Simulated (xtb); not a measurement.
HgI2, charge +2, singlet, at a GFN2-xTB geometry of the parent state (such geometries of metal compounds can be far from the true shape) (a state made from the parent by changing its charge); GFN0-xTB in xtb.

Here is a job for xtb.
```
$ xtb mol.xyz --gfn 0 --chrg 2 --uhf 0 --json

# file mol.xyz
3

Hg     0.00000000     0.00000000     0.00000000
I      0.00000000     0.00000000     2.68280601
I     -0.00000000    -0.00000000    -2.68280601
```

What the program printed (banner, timings and long lists left out):

```
   ID    Z sym.   atoms
    1   80 Hg     1
    2   53 I      2, 3

           -------------------------------------------------
          |                Calculation Setup                |
           -------------------------------------------------

           -------------------------------------------------
          |                 G F N 0 - x T B                 |
           -------------------------------------------------

          ...................................................
          :                      SETUP                      :
          :.................................................:
          :  # basis functions                  24          :
          :  # atomic orbitals                  22          :
          :  # shells                            8          :
          :  # electrons                        14          :
          :  electronic temp.          300.0000000     K    :
          :  accuracy                    1.0000000          :
          :  -> integral cutoff          0.2500000E+02      :
          :  -> integral neglect         0.1000000E-07      :
          ...................................................

         :::::::::::::::::::::::::::::::::::::::::::::::::::::
         ::                     SUMMARY                     ::
         :::::::::::::::::::::::::::::::::::::::::::::::::::::
         :: total energy              -3.623739765205 Eh    ::
         :: gradient norm              0.032096628145 Eh/a0 ::
         :: HOMO-LUMO gap              0.000000000000 eV    ::
         ::.................................................::
         :: H0 energy                 -7.170604916897 Eh    ::
         :: repulsion energy           0.014545928201 Eh    ::
         :: electrostat energy         3.532941683962 Eh    ::
         :: -> Gsolv                   0.000000000000 Eh    ::
         ::    -> Gsasa                0.000000000000 Eh    ::
         ::    -> Gshift               0.000000000000 Eh    ::
         :: dispersion energy         -0.000622460470 Eh    ::
         :: short-range corr.          0.000000000000 Eh    ::
         :: add. restraining           0.000000000000 Eh    ::
         :: total charge               2.000000000000 e     ::
         :::::::::::::::::::::::::::::::::::::::::::::::::::::

           -------------------------------------------------
          |                Property Printout                |
           -------------------------------------------------

    * Orbital Energies and Occupations

         #    Occupation            Energy/Eh            Energy/eV
      -------------------------------------------------------------
         1        2.0000           -0.6605085             -17.9734
         2        2.0000           -0.6569564             -17.8767
         3        2.0000           -0.5157273             -14.0337
         4        2.0000           -0.4424746             -12.0403
         5        1.9993           -0.4386172             -11.9354
         6        1.9993           -0.4386172             -11.9354
         7        1.0007           -0.4310835             -11.7304 (HOMO)
         8        1.0007           -0.4310835             -11.7304 (LUMO)
         9                         -0.2994502              -8.1485
        10                         -0.0949463              -2.5836
        11                         -0.0949463              -2.5836
        12                         -0.0492750              -1.3408
        13                         -0.0492750              -1.3408
        14                         -0.0489392              -1.3317
        15                         -0.0489392              -1.3317
        16                         -0.0472966              -1.2870
        17                         -0.0472966              -1.2870
        18                         -0.0445905              -1.2134
       ...                                ...                  ...
        22                          2.3401966              63.6800
      -------------------------------------------------------------
                  HL-Gap            0.0000000 Eh            0.0000 eV
             Fermi-level            0.0000000 Eh            0.0000 eV

     #   Z          covCN         q      C6AA      α(0)
     1  80 Hg       1.763     0.721   234.220    26.684
     2  53 I        0.882     0.639   327.137    31.243
     3  53 I        0.882     0.639   327.137    31.243

 Mol. C6AA /au·bohr⁶  :       2648.111892
 Mol. C8AA /au·bohr⁸  :     249836.874684
 Mol. α(0) /au        :         89.169552

Wiberg/Mayer (AO) data.
largest (>0.10) Wiberg bond orders for each atom

 ---------------------------------------------------------------------------
     #   Z sym  total        # sym  WBO       # sym  WBO       # sym  WBO
 ---------------------------------------------------------------------------
     1  80 Hg   1.839 --     3 I    0.920     2 I    0.920
     2  53 I    0.920 --     1 Hg   0.920
     3  53 I    0.920 --     1 Hg   0.920
 ---------------------------------------------------------------------------

Topologies differ in total number of bonds
Writing topology from bond orders to xtbtopo.mol

 dipole moment from electron density (au)
     X       Y       Z
   0.0000  -0.0000   0.0000  total (Debye):    0.000

           -------------------------------------------------
          | TOTAL ENERGY               -3.623739765205 Eh   |
          | GRADIENT NORM               0.032096628145 Eh/α |
          | HOMO-LUMO GAP               0.000000000000 eV   |
           -------------------------------------------------

normal termination of xtb
```
